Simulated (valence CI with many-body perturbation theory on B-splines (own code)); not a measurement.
**Energy levels of Fr4+**

Computed by valence CI with perturbative core correlation (CI+MBPT): five valence electrons over a frozen Dirac-Fock core [Xe] 4f14 5d10, radial functions for each j: 9 s, 9 p, 8 d, 6 f, 3 g, 1 h, with the one-electron correlation potential Σ1, the two-electron term Σ2, the three-electron term Σ3, Breit, model QED; selected CI, second order for the rest, scaled by the run's own slope (own B-spline code, finite nucleus).

No measured spectrum was set against this ion. As an estimate, levels hold to about 250 cm⁻¹ or 0.2 % of their energy and the worst to 1 %, as in measured heavy ions of charge 2 to 7; those with d or f electrons hold less well. Among the levels kept, up to 1200 cm⁻¹ of a level comes from second order outside the variational space, and about a tenth of that is noise between levels of different J, which matters for small intervals.

Levels 1 to 42 of 42, with energies above the lowest level, (6s^2 6p1/2^2 6p3/2) J=3/2. "Leading %" is the weight of the configuration and term that name the level; weights of strongly mixed levels are sums over their largest components and can fall short, so below about 35 % the name and the second component can differ from the true leading terms, or belong to a minority configuration. In the jj column 3d3/2^4 stands for four electrons in 3d with j = 3/2. Lifetimes count E1, E2, E3, M1 and M2 decay at the calculated energies, and are blank where another channel may lead or the interval is too uncertain; long ones can be off by a factor of two.

| No. | Configuration | Term | J | E (eV) | Leading % | g | Lifetime | Leading jj |
| --- | --- | --- | --- | --- | --- | --- | --- | --- |
| 1 | 6s2 6p3 | 2P° | 3/2 | 0.000 | 38 | 1.463 |  | 6s^2 6p1/2^2 6p3/2 (95 %) |
| 2 | 6s2 6p3 | 2D° | 3/2 | 4.755 | 48 | 1.394 | 822 μs | 6s^2 6p1/2 6p3/2^2 (95 %) |
| 3 | 6s2 6p3 | 2D° | 5/2 | 5.670 | 96 | 1.200 | 3.31 ms | 6s^2 6p1/2 6p3/2^2 (96 %) |
| 4 | 6s2 6p3 | 2P° | 1/2 | 7.013 | 96 | 0.665 | 718 μs | 6s^2 6p1/2 6p3/2^2 (96 %) |
| 5 | 6s2 6p3 | 2P° | 3/2 | 11.918 | 56 | 1.278 | 256 μs | 6s^2 6p3/2^3 (95 %) |
| 6 | 6s2 6p2 6d | 4F | 3/2 | 17.373 | 37 | 0.813 | 3.26 ns | 6s^2 6p1/2^2 6d3/2 (89 %) |
| 7 | 6s 6p4 | 4P | 5/2 | 17.718 | 46 | 1.439 | 1.65 ns | 6s 6p1/2^2 6p3/2^2 (55 %) |
| 8 | 6s 6p4 | 4P | 5/2 | 19.355 | 25 | 1.262 | 187 ps | 6s^2 6p1/2^2 6d5/2 (55 %) |
| 9 | 5f 6s2 6p2 | 4G° | 5/2 | 19.674 | 40 | 0.822 | 82.4 ns | 5f5/2 6s^2 6p1/2^2 (93 %) |
| 10 | 6s2 6p2 7s | 4P | 1/2 | 19.907 | 41 | 2.105 | 308 ps | 6s^2 6p1/2^2 7s (74 %) |
| 11 | 5f 6s2 6p2 | 2F° | 7/2 | 20.255 | 24 | 1.149 | 115 ns | 5f7/2 6s^2 6p1/2^2 (92 %) |
| 12 | 6s 6p4 | 4P | 3/2 | 20.505 | 30 | 1.186 | 427 ps | 6s 6p1/2^2 6p3/2^2 (55 %) |
| 13 | 6s 6p4 | 4P | 1/2 | 20.737 | 36 | 2.269 | 225 ps | 6s 6p1/2^2 6p3/2^2 (54 %) |
| 14 | 6s2 6p2 6d | 2F | 5/2 | 22.418 | 46 | 0.966 | 2.36 ns | 6s^2 6p1/2 6p3/2 6d3/2 (92 %) |
| 15 | 6s2 6p2 6d | 2P | 3/2 | 22.487 | 27 | 0.968 | 701 ps | 6s^2 6p1/2 6p3/2 6d3/2 (83 %) |
| 16 | 6s2 6p2 6d | 4D | 1/2 | 22.538 | 70 | 0.281 | 1.42 ns | 6s^2 6p1/2 6p3/2 6d3/2 (92 %) |
| 17 | 6s 6p4 | 4P | 3/2 | 22.705 | 27 | 1.420 | 1.28 ns | 6s^2 6p1/2 6p3/2 6d5/2 (56 %) |
| 18 | 6s2 6p2 6d | 4F | 7/2 | 22.941 | 70 | 1.221 | 5.30 ns | 6s^2 6p1/2 6p3/2 6d5/2 (68 %) |
| 19 | 6s2 6p2 6d | 2F | 7/2 | 23.181 | 46 | 1.204 | 41.2 ns | 6s^2 6p1/2 6p3/2 6d3/2 (52 %) |
| 20 | 6s2 6p2 6d | 2D | 5/2 | 23.394 | 21 | 1.176 | 467 ps | 6s^2 6p1/2 6p3/2 6d5/2 (75 %) |
| 21 | 6s2 6p2 6d | 2G | 9/2 | 23.789 | 49 | 1.221 | 11.4 ms | 6s^2 6p1/2 6p3/2 6d5/2 (94 %) |
| 22 | 5f 6s2 6p2 | 2G° | 7/2 | 24.145 | 50 | 0.944 | 196 ns | 5f5/2 6s^2 6p1/2 6p3/2 (91 %) |
| 23 | 5f 6s2 6p2 | 4G° | 5/2 | 24.310 | 40 | 0.937 | 62.8 ns | 5f5/2 6s^2 6p1/2 6p3/2 (92 %) |
| 24 | 6s2 6p2 6d | 4P | 5/2 | 24.348 | 32 | 1.342 | 48.9 ps | 6s^2 6p1/2 6p3/2 6d3/2 (49 %) |
| 25 | 6s2 6p2 6d | 2P | 1/2 | 24.492 | 40 | 1.025 | 279 ps | 6s^2 6p1/2 6p3/2 6d5/2 (30 %) |
| 26 | 6s2 6p2 7p | 4D° | 1/2 | 24.534 | 42 | 0.671 | 801 ps | 6s^2 6p1/2^2 7p1/2 (95 %) |
| 27 | 5f 6s2 6p2 | 4G° | 9/2 | 24.601 | 66 | 1.198 | 212 ns | 5f7/2 6s^2 6p1/2 6p3/2 (84 %) |
| 28 | 5f 6s2 6p2 | 4D° | 7/2 | 24.753 | 50 | 1.195 | 33.0 ns | 5f7/2 6s^2 6p1/2 6p3/2 (76 %) |
| 29 | 5f 6s2 6p2 | 4F° | 3/2 | 24.767 | 67 | 0.579 | 70.6 ns | 5f5/2 6s^2 6p1/2 6p3/2 (96 %) |
| 30 | 6s2 6p2 6d | 4D | 3/2 | 24.772 | 28 | 1.084 | 211 ps | 6s^2 6p1/2 6p3/2 6d5/2 (50 %) |
| 31 | 5f 6s2 6p2 | 2G° | 9/2 | 24.933 | 51 | 1.147 | 210 ns | 5f5/2 6s^2 6p1/2 6p3/2 (49 %) |
| 32 | 6s2 6p2 6d | 4P | 3/2 | 25.022 | 24 | 1.449 | 65.7 ps | 6s^2 6p1/2 6p3/2 6d3/2 (47 %) |
| 33 | 5f 6s2 6p2 | 4D° | 5/2 | 25.067 | 34 | 1.187 | 49.5 ns | 5f7/2 6s^2 6p1/2 6p3/2 (89 %) |
| 34 | 6s2 6p2 7s | 4P | 3/2 | 25.134 | 64 | 1.570 | 56.0 ps | 6s^2 6p1/2 6p3/2 7s (73 %) |
| 35 | 6s2 6p2 6d | 2F | 7/2 | 25.342 | 40 | 1.067 | 94.7 ps | 6s^2 6p1/2 6p3/2 6d5/2 (74 %) |
| 36 | 6s2 6p2 6d | 4P | 1/2 | 25.417 | 36 | 2.036 | 36.0 ps | 6s^2 6p1/2 6p3/2 6d3/2 (57 %) |
| 37 | 6s2 6p2 6d | 2F | 5/2 | 25.485 | 36 | 1.126 | 52.7 ps | 6s^2 6p1/2 6p3/2 6d5/2 (40 %) |
| 38 | 5f 6s2 6p2 | 4G° | 11/2 | 25.499 | 52 | 1.188 | 182 ns | 5f7/2 6s^2 6p1/2 6p3/2 (92 %) |
| 39 | 5f 6s2 6p2 | 2F° | 7/2 | 25.641 | 54 | 1.158 | 44.7 ns | 5f7/2 6s^2 6p1/2 6p3/2 (80 %) |
| 40 | 5f 6s2 6p2 | 2F° | 5/2 | 25.699 | 40 | 1.062 | 24.0 ns | 5f5/2 6s^2 6p1/2 6p3/2 (89 %) |
| 41 | 6s2 6p2 7s | 2D | 5/2 | 25.810 | 48 | 1.371 | 188 ps | 6s^2 6p1/2 6p3/2 7s (85 %) |
| 42 | 6s2 6p2 7s | 2D | 3/2 | 25.849 | 19 | 1.092 | 77.3 ps | 6s^2 6p1/2 6p3/2 7s (30 %) |

Where two levels of one J and parity lie close, their mixing, g and order are uncertain.

The ionisation energy to 6s2 6p2 3P_0 of the next ion comes out as 51.013 eV (NIST: 50 ± 1.9 eV (theoretical)). All 42 levels together are meant to be complete up to 25.926 eV.

Timing: the calculation behind this took 5 min on one thread of Arm Neoverse V1. The host was shared, so the time is rough.
